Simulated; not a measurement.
Values are calculated unless marked as measured or tabulated.
Np II, configuration [Rn] 5f4 6d1 7s1.

Level of theory: scalar-relativistic Kohn-Sham, SCAN, spin-polarised, spherical densities, finite nucleus; open shells are filled with parallel spins first (spin-orbit coupling, left out, can overturn this in heavy ions); meta-GGA in the generalised Kohn-Sham scheme; Fermi nuclear charge, rms radius 5.7436 fm (a radial shooting solver on a logarithmic mesh with Libxc functionals).

Energy parts (hartree):
part                       energy
total                 -28752.5196
kinetic                33923.8405
electron-nucleus      -72856.1820
Hartree                10662.3635
exchange-correlation    -482.5416

Orbitals (lengths in bohr, moments of r in powers of bohr; r(max) is where P^2 peaks):
| orbital | occ. | eigenvalue (hartree) | <1/r> | r(max) | <r^4> |
|---|---|---|---|---|---|
| 1s up | 1 | -4379.008 | 125.0 | 0.007970 | 1.852e-07 |
| 1s down | 1 | -4379.007 | 125.0 | 0.007970 | 1.852e-07 |
| 2s up | 1 | -823.7707 | 29.50 | 0.04748 | 0.00002518 |
| 2s down | 1 | -823.7692 | 29.50 | 0.04748 | 0.00002518 |
| 2p up | 3 | -682.1116 | 24.49 | 0.04070 | 0.00002318 |
| 2p down | 3 | -682.1102 | 24.49 | 0.04070 | 0.00002318 |
| 3s up | 1 | -209.5396 | 10.87 | 0.1344 | 0.0008863 |
| 3s down | 1 | -209.5265 | 10.87 | 0.1344 | 0.0008862 |
| 3p up | 3 | -170.1547 | 9.464 | 0.1374 | 0.001067 |
| 3p down | 3 | -170.1400 | 9.464 | 0.1374 | 0.001067 |
| 3d up | 5 | -136.3600 | 8.760 | 0.1126 | 0.0008275 |
| 3d down | 5 | -136.3467 | 8.760 | 0.1126 | 0.0008274 |
| 4s up | 1 | -54.25262 | 4.741 | 0.2994 | 0.01779 |
| 4s down | 1 | -54.24114 | 4.741 | 0.2994 | 0.01779 |
| 4p up | 3 | -41.34302 | 4.168 | 0.3201 | 0.02479 |
| 4p down | 3 | -41.33223 | 4.167 | 0.3202 | 0.02479 |
| 4d up | 5 | -28.45762 | 3.762 | 0.3233 | 0.03119 |
| 4d down | 5 | -28.44436 | 3.762 | 0.3233 | 0.03117 |
| 4f up | 7 | -14.92328 | 3.417 | 0.2808 | 0.03549 |
| 4f down | 7 | -14.90287 | 3.418 | 0.2808 | 0.03540 |
| 5s up | 1 | -12.34533 | 2.137 | 0.6211 | 0.3190 |
| 5s down | 1 | -12.30748 | 2.139 | 0.6210 | 0.3187 |
| 5p up | 3 | -8.34902 | 1.846 | 0.6909 | 0.5238 |
| 5p down | 3 | -8.29723 | 1.850 | 0.6895 | 0.5238 |
| 5d up | 5 | -4.14519 | 1.536 | 0.7779 | 1.069 |
| 5d down | 5 | -4.06799 | 1.540 | 0.7755 | 1.077 |
| 5f up | 4 | -0.40922 | 0.9642 | 1.025 | 13.26 |
| 6s up | 1 | -2.08829 | 0.9134 | 1.317 | 7.845 |
| 6s down | 1 | -2.04269 | 0.9054 | 1.321 | 8.034 |
| 6p up | 3 | -1.14244 | 0.7188 | 1.578 | 20.00 |
| 6p down | 3 | -1.08432 | 0.7261 | 1.575 | 18.58 |
| 6d up | 1 | -0.32068 | 0.4470 | 2.266 | 146.2 |
| 7s up | 1 | -0.38463 | 0.3565 | 3.194 | 289.4 |

The highest occupied level is 6d up at -8.726 eV. The spin density at the nucleus is 243.9 e/bohr^3 (1s 0.8, 2s -1.8, 3s -10.4, 4s 9.9, 5s -17.9, 6s 29.4, 7s 233.8). Spin moment in Bohr magnetons: 6. The density falls to 0.001 e/bohr^3 at r = 4.68 bohr.

Empty levels of this run are not shown, since the potential may be unsettled where no density lies.

The calculation behind this took 0.48 s of wall time on one thread (processor not recorded).
